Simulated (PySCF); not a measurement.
This PySCF input asks for the NMR shieldings of `BC/C(C)=C(\C)CCBr`, C7H14BBr; the geometry comes from GFN2-xTB.

```python
import basis_set_exchange as bse
import numpy as np
from pyscf import gto, dft
from pyscf.prop import nmr

atoms = """
B    -2.622684    1.010285    0.320182
C    -2.047950   -0.349157   -0.220421
C    -0.612082   -0.642604    0.124693
C    -0.440846   -1.523165    1.327936
C     0.384956   -0.123516   -0.593562
C     0.112985    0.808380   -1.745054
C     1.844277   -0.374681   -0.306117
C     2.349385    0.712628    0.629165
Br    4.252099    0.485419    1.040458
H    -2.034490    1.642882    1.108779
H    -3.670127    1.374456   -0.051598
H    -2.679173   -1.133948    0.211768
H    -2.199748   -0.430173   -1.299789
H     0.587360   -1.593287    1.666700
H    -1.043093   -1.131175    2.147372
H    -0.797696   -2.530380    1.107869
H    -0.605671    1.576462   -1.460905
H     1.027704    1.294510   -2.075105
H    -0.301950    0.264430   -2.595069
H     2.000798   -1.355169    0.145377
H     2.413452   -0.348017   -1.238438
H     1.825244    0.691634    1.583587
H     2.252497    1.701173    0.182250
"""
names = dict.fromkeys(["B", "C", "Br", "H"], "pcSseg-1")
basis = {el: gto.basis.parse(bse.get_basis(n, elements=[el], fmt="nwchem")) for el, n in names.items()}
mol = gto.M(atom=atoms, basis=basis, charge=0, verbose=0)
mf = dft.RKS(mol, xc="PBE0")
mf.grids.level = 2
mf.grids.alignment = dft.numint.BLKSIZE   # the property module wants whole blocks of grid points
mf.conv_tol = 1e-9
mf.kernel()

calc = nmr.RKS(mf)   # GIAO
C = mf.mo_coeff
Co = C[:, mf.mo_occ > 0]
resp = mf.gen_response(singlet=True, hermi=2)
def vind(x):   # induced exchange potential for any number of trial vectors
    d = np.einsum("pi,xij,qj->xpq", C, 2 * x.reshape(-1, C.shape[1], Co.shape[1]), Co, optimize=True)
    return np.einsum("xpq,pi,qj->xij", resp(d - d.transpose(0, 2, 1)), C, Co, optimize=True).ravel()
mo1, _ = nmr.rhf.solve_mo1(calc, with_cphf=vind)
sigma = calc.kernel(mo1)
for i, s in enumerate(sigma):   # ppm
    w = np.linalg.eigvalsh((s + s.T) / 2)
    print("%2d %-2s iso %8.1f  s11 %8.1f  s22 %8.1f  s33 %8.1f" % (i, mol.atom_pure_symbol(i), w.mean(), *w))
```

Task: What does it print?

Result: 
```
 0 B  iso      3.3  s11    -80.1  s22    -35.8  s33    125.6
 1 C  iso    141.5  s11    113.3  s22    149.7  s33    161.6
 2 C  iso     40.1  s11    -71.0  s22     39.7  s33    151.7
 3 C  iso    163.8  s11    152.1  s22    155.7  s33    183.7
 4 C  iso     58.0  s11    -44.5  s22     68.4  s33    150.2
 5 C  iso    162.8  s11    147.3  s22    161.0  s33    180.1
 6 C  iso    142.0  s11    121.1  s22    134.3  s33    170.7
 7 C  iso    144.2  s11    112.3  s22    141.1  s33    179.2
 8 Br iso   2309.7  s11   1813.1  s22   2078.3  s33   3037.7
 9 H  iso     23.6  s11     13.6  s22     27.5  s33     29.7
10 H  iso     23.4  s11     15.8  s22     26.4  s33     28.0
11 H  iso     30.0  s11     24.0  s22     31.1  s33     35.0
12 H  iso     28.7  s11     23.6  s22     29.4  s33     33.1
13 H  iso     29.5  s11     24.0  s22     30.6  s33     33.9
14 H  iso     30.0  s11     26.9  s22     28.0  s33     35.2
15 H  iso     29.8  s11     25.9  s22     27.3  s33     36.3
16 H  iso     30.7  s11     26.6  s22     29.9  s33     35.6
17 H  iso     30.3  s11     25.4  s22     31.1  s33     34.4
18 H  iso     29.7  s11     25.6  s22     27.5  s33     35.9
19 H  iso     28.7  s11     24.5  s22     30.1  s33     31.5
20 H  iso     29.5  s11     24.9  s22     30.7  s33     32.9
21 H  iso     28.4  s11     21.7  s22     28.6  s33     35.0
22 H  iso     28.3  s11     21.3  s22     29.0  s33     34.6
```

These numbers come from an equivalent density-fitted implementation of the same equations, which agrees with the script to about 0.01 ppm for H and up to a few tenths of a ppm for heavy atoms, so last digits may differ.

Relativistic effects, spin–orbit coupling among them, are left out; they matter for Br and for the light atoms bonded to it.

Size and cost of the density-fitted run: 247 basis functions, 66 s wall time on 1 thread of an Arm Neoverse V2, shared host; peak memory 1.1 GiB.
